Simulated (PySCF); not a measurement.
In(Cl)(OH)2(NH3) (ClH₅InNO₂), SMILES N.[OH][In]([OH])[Cl] (of its parts, which are bonded in the computed structure), neutral, multiplicity 1.

Coordinates come from a B3LYP-D3(BJ)/def2-SVP optimisation. The structure was generated by enumeration; whether it is a known compound was not checked. The def2 effective core potentials stand for the cores of In; spin–orbit coupling is left out. The values are those of a single conformer.

Two levels are set side by side: TDDFT-PBE/def2-SVPD (PySCF) and TDDFT-PBE0/def2-SVPD (PySCF). Vertical, same geometry. The lowest singlet is HOMO→LUMO 88 % with PBE and HOMO→LUMO 50 %, HOMO−1→LUMO 36 %, HOMO−2→LUMO 9 % with the other functional; states are paired by order. Differences are taken from unrounded values.

| quantity | TDDFT-PBE0 |
|---|---|
| lowest singlet excitation (eV) | 5.22 |
| lowest triplet excitation (TDA) (eV) | 4.74 |
| first bright state (f over 0.05) (eV) | 5.61 |
| its oscillator strength | 0.07 |

Task: What does TDDFT-PBE give, and how far is it from TDDFT-PBE0? (An estimate is asked for; the answer gives what the named calculation found.)

Result: 
```
quantity                               TDDFT-PBE  TDDFT-PBE minus TDDFT-PBE0
-------------------------------------  ---------  --------------------------
lowest singlet excitation (eV)              4.30                       -0.92
lowest triplet excitation (TDA) (eV)        3.96                       -0.79
first bright state (f over 0.05) (eV)       5.69                        0.08
its oscillator strength                     0.09                        0.02
```

A lower first singlet is the usual sign of a functional without exact exchange. Differences between two approximate levels are no errors against the true value.

Rough cost on one machine, each run with all the roots and properties that it gave: TDDFT-PBE0 against TDDFT-PBE about 3 times.
